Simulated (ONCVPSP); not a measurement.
**Transferability test, ONCV potential for As**

```
Element                 : arsenic
Generator               : ONCVPSP 4.0.1
Type                    : optimised norm-conserving Vanderbilt (ONCV)
Functional              : PBE
Relativity              : scalar-relativistic
Frozen core             : [Ar] 3d10
Valence charge          : 5
Reference configuration : 4s2 4p3
Partial waves           : 4s: rc 1.45 bohr, ncon 4, nbas 8, qcut 5 1/bohr, 2 projectors, debl 1.1 Ha; 4p: rc 1.85 bohr, ncon 4, nbas 8, qcut 4.4 1/bohr, 2 projectors, debl 3.5 Ha; d scattering state at 0.28 Ha: rc 1.80 bohr, ncon 4, nbas 7, qcut 5.8 1/bohr, 2 projectors, debl 2 Ha
Local potential         : polynomial inside 0.95 bohr (lpopt 5, dvloc0 6 Ha)
Core correction         : none
```

Energies are relative to the spin-unpolarised reference configuration 4s2 4p3; without spin polarisation the order of configurations can differ from experiment.

```json
{"valence configuration": "4s2 4p2", "charge": "+1", "ΔE all-electron (eV)": "9.149", "error AE − PS (meV)": "-5.3"}
{"valence configuration": "4s2 4p1", "charge": "+2", "ΔE all-electron (eV)": "27.068", "error AE − PS (meV)": "-28"}
{"valence configuration": "4s2 4p0", "charge": "+3", "ΔE all-electron (eV)": "54.771", "error AE − PS (meV)": "-58"}
{"valence configuration": "4s1 4p0", "charge": "+4", "ΔE all-electron (eV)": "105.419", "error AE − PS (meV)": "+87"}
```

Levels in the configuration 4s2 4p1:

```csv
level,all-electron (eV),pseudo (eV)
4s,-33.448,-33.479
4p,-22.669,-22.698
```

Note: ghosts flagged at negative energy: d at -3.5 eV; GHOST(+) flagged for s at 45.0 eV. A true bound ghost makes a file unfit for plane-wave use.

Run time: the ONCVPSP run behind this took 2.5 s of wall time on one thread (processor not recorded).
